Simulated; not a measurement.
`C[CH2][Al]([OH])[F]` + H₂Se → `[OH][Al]([F])[SeH]` + `CC`  (ligand exchange at the Al–C bond)

Program: an electronic-structure code. Geometries: PBE0-D4/def2-TZVP. ΔE: electronic, gas phase. CCSD(T)/CBS is the MP2 limit (def2-TZVPP, def2-QZVPP) plus CCSD(T) − MP2 in def2-TZVPP, frozen cores. This one scheme is used for every species. DFT in def2-TZVPP. B3LYP here is the variant with VWN-RPA as its local correlation; programs differ in this. HSE06 is defined as in plane-wave codes. For Se outer-core shells are correlated without core-valence functions, which leaves a few kJ/mol of doubt a bond. Scalar relativity is left out up to krypton. Each species was taken in one conformer, which may not be the lowest.

```csv
level,ΔE (kcal/mol)
revPBE-D4,-28.1
B3LYP-D4,-28.4
BHLYP-D4,-30.0
BLYP,-27.7
r2SCAN,-29.9
HSE06,-29.5
HF/def2-TZVPP,-32.1
CCSD(T)/def2-TZVPP,-29.0
```

**Question.** What does CCSD(T)/CBS give? (Best estimate.)

**Answer.** The program gave: -29.7 kcal/mol. The listed levels differ from it by 1.6, 1.3, -0.3, 2.0, -0.2, 0.2, -2.4, 0.7 kcal/mol.

**Question.** What do rigid-rotor, harmonic-oscillator terms from PBE0-D4/def2-TZVP frequencies (298.15 K, 1 bar) make of the CCSD(T)/CBS value? (Estimate.)

**Answer.** The program gave: ΔZPE = +2.9 kcal/mol, ΔH = -27.2 kcal/mol, ΔS = -13 J/(mol·K), ΔG = -26.3 kcal/mol. Modes under 50 cm⁻¹ make the entropy rough.

Largest T1 diagnostic among the species: 0.011.

From BLYP to BHLYP (50 % exact exchange), in def2-TZVPP and without D4, ΔE moves by −2.2 kcal/mol. At CCSD(T), def2-SVP lies +1.8 kcal/mol from the extrapolated value and def2-TZVPP +0.7 kcal/mol.

CCSD(T)/CBS has its own doubt, a few kJ/mol and more with outer-core shells, so smaller differences from it don't rank the levels.

Wall times of runs on species here (3 to 11 atoms): revPBE-D4/def2-TZVPP single point (4 runs), 0.45 to 3.5 s each on 2 to 4 threads; BHLYP-D4/def2-TZVPP single point (4 runs), 0.55 to 5.5 s each on 2 to 4 threads; MP2/def2-QZVPP single point (2 runs), 16 to 29 s each on 2 to 4 threads; CCSD(T)/def2-QZVPP single point (2 runs), 7.5 s to 4.8 min each on 2 threads. They ran on various AMD EPYC and Arm Neoverse processors (where recorded). Some hosts were shared with other jobs. The program was a development build.
